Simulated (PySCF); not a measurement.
F2La, charge +1, triplet, geometry from GFN2-xTB of the parent state (such geometries of metal compounds can be far from the true shape) (the triplet is an excited state: the ground state of this cation is a closed-shell singlet, formally La3+ with two F-) (core potentials on La).

Input for PySCF:
```python
from pyscf import gto, scf, dft

mol = gto.Mole()
mol.atom = '''
    La    0.351199    0.238831    0.074804
    F    -1.586339    0.283622   -1.330704
    F    -0.637918   -1.796216    0.856946
'''
mol.basis = 'def2-svp'
mol.ecp = {'La': 'def2-svp'}
mol.charge = 1
mol.spin = 2
mol.verbose = 4
mol.build()

mf = dft.UKS(mol)
mf.xc = 'pbe'
mf.kernel()
```

What does this run give for the <S^2>, total energy, Mulliken (on the basis functions themselves) charges in atom order?


- <S^2> = 2.005
- total energy = -230.6478 Eh
- Mulliken (on the basis functions themselves) charges in atom order = La1 1.27, F2 -0.14, F3 -0.14

These values belong to the state on which the SCF converged, which isn't shown to be the lowest triplet.
